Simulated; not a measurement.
All-electron atom: I2+ in [Kr] 4d10 5p3 5d2 (not the ground configuration).

Method: Dirac Kohn-Sham, LDA (Slater exchange, Perdew-Wang correlation), spin-unpolarised, spherical densities, finite nucleus; open shells are shared between the two j in proportion to 2j + 1; Fermi nuclear charge, rms radius 4.75 fm; computed with a radial shooting solver on a logarithmic mesh with Libxc functionals.

Energy parts (eV):
total: -193470.383
kinetic: 204997.399
electron-nucleus: -468937.307
Hartree: 75223.900
exchange-correlation: -4754.375

Orbitals (lengths in bohr, moments of r in powers of bohr; <r^-3> diverges for s and p1/2; r(90%) holds 90 % of the orbital's charge):
orbital  occ.  eigenvalue (eV)  r(90%)  <r^-3>
1s1/2       2        -32951.08  0.0490       -
2s1/2       2        -5114.855   0.181       -
2p1/2       2        -4803.510   0.162       -
2p3/2       4        -4505.167   0.169    5226
3s1/2       2        -1054.970   0.462       -
3p1/2       2        -925.9392   0.458       -
3p3/2       4        -869.8156   0.474    1004
3d3/2       4        -641.4761   0.451   160.9
3d5/2       6        -629.6609   0.456   148.8
4s1/2       2        -208.5810    1.07       -
4p1/2       2        -163.4548    1.13       -
4p3/2       4        -152.3805    1.17   198.3
4d3/2       4         -79.5540    1.38   24.35
4d5/2       6         -77.8029    1.40   22.31
5p1/2       1         -30.2161    2.98       -
5p3/2       2         -28.6897    3.08   27.38
5d3/2     0.8         -14.0019    4.41   2.161
5d5/2     1.2         -13.8475    4.45   1.992

The highest occupied level is 5d5/2 at -13.847 eV. The density falls to 0.001 e/bohr^3 at r = 4.51 bohr.

Cost: the calculation behind this took 0.18 s on one thread (processor not recorded).
